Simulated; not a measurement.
Results of a calculation; reference values are marked as such.
Pd, configuration [Ar] 3d10 4s2 4p5 4d10 5p1 (not the ground configuration).

Level of theory: Dirac Kohn-Sham, LDA (Slater exchange, Perdew-Wang correlation), spin-unpolarised, spherical densities, finite nucleus; open shells fill j = l - 1/2 first; Fermi nuclear charge, rms radius 4.5318 fm (a radial shooting solver on a logarithmic mesh with Libxc functionals).

Energy parts (eV):
part                       energy
total                 -137150.354
kinetic                143209.569
electron-nucleus      -332296.809
Hartree                 55720.443
exchange-correlation    -3783.557

Orbitals (lengths in bohr, moments of r in powers of bohr; <r^-3> diverges for s and p1/2; r(90%) holds 90 % of the orbital's charge):
orbital	occ.	eigenvalue (eV)	<r^-3>	r(90%)	<r>	<r^4>	small-component weight
1s1/2	2	-24129.66	-	0.0572	0.03188	4.899e-06	2.83e-02
2s1/2	2	-3529.327	-	0.214	0.1381	0.0008765	5.90e-03
2p1/2	2	-3276.507	-	0.192	0.1172	0.0005720	5.92e-03
2p3/2	4	-3117.319	3249	0.199	0.1222	0.0006553	5.69e-03
3s1/2	2	-641.9097	-	0.560	0.3797	0.04192	1.64e-03
3p1/2	2	-541.9439	-	0.561	0.3716	0.04175	1.59e-03
3p3/2	4	-514.1879	575.5	0.576	0.3825	0.04659	1.53e-03
3d3/2	4	-336.3711	87.73	0.565	0.3558	0.04311	1.41e-03
3d5/2	6	-330.8309	82.80	0.570	0.3593	0.04464	1.40e-03
4s1/2	2	-91.7515	-	1.37	0.9412	1.529	4.16e-04
4p1/2	2	-60.6080	-	1.50	1.013	2.205	3.60e-04
4p3/2	3	-56.0268	94.86	1.55	1.044	2.504	3.42e-04
4d3/2	4	-9.5958	8.161	2.33	1.439	14.27	1.95e-04
4d5/2	6	-9.0965	7.572	2.37	1.463	15.44	1.90e-04
5s1/2	0	-5.8760	-	4.65	3.066	202.4	4.06e-05
5p1/2	1	-1.9086	-	7.14	4.508	1110	1.75e-05
5p3/2	0	-1.7529	3.161	7.45	4.708	1312	1.59e-05

The highest occupied level is 5p1/2 at -1.909 eV. The configuration is held as typed, so some empty levels lie below it. The density falls to 0.001 e/bohr^3 at r = 4.48 bohr.

Timing: the calculation behind this took 0.12 s (wall time) on one thread (processor not recorded).
